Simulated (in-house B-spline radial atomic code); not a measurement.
**Ionising Es XLIII (Es42+) with different functionals**

Computed with a radial B-spline atomic code at the basis-set limit: scalar-relativistic (spin-free X2C) Hamiltonian, Fermi nucleus of rms radius 5.85048 fm, spin-polarised at highest spin, spherical fractional occupations for the functionals. The ionisation energy is the difference of two self-consistent energies, [Kr] 4d10 4f11 → [Kr] 4d10 4f10, without Breit or QED terms; ε is the level of the shell that loses the electron (its least bound occupied spin orbital). There is no spin-orbit coupling in this Hamiltonian.

Hybrids are left out here: with spherical fractional occupations of an open shell their exact exchange keeps a self-interaction that integer-occupation calculations don't have.

```tsv
method	rung	ΔSCF (eV)	-ε(4f) (eV)
OLYP	GGA	?	?
AM05	GGA	?	?
PBE	GGA	2053.8	2016.3
TPSS	meta-GGA	2053.0	2015.6
```

Problem. What does OLYP give?

Solution. ΔSCF 2057.6 eV, and -ε(4f) = 2020.1 eV.

Problem. What does AM05 give?

Solution. ΔSCF 2053.9 eV, and -ε(4f) = 2016.4 eV.

Problem. How do they compare with the NIST value?

Solution. NIST lists 1950 eV ± 100 (tabulated theory, ground level to ground level). Errors run from +103.0 to +107.6 eV; all lie within about twice that uncertainty, so the table can't rank the methods.

Timing: 4 timed runs behind this took 0.21 to 0.39 s of wall time each, on one thread (processor not recorded).
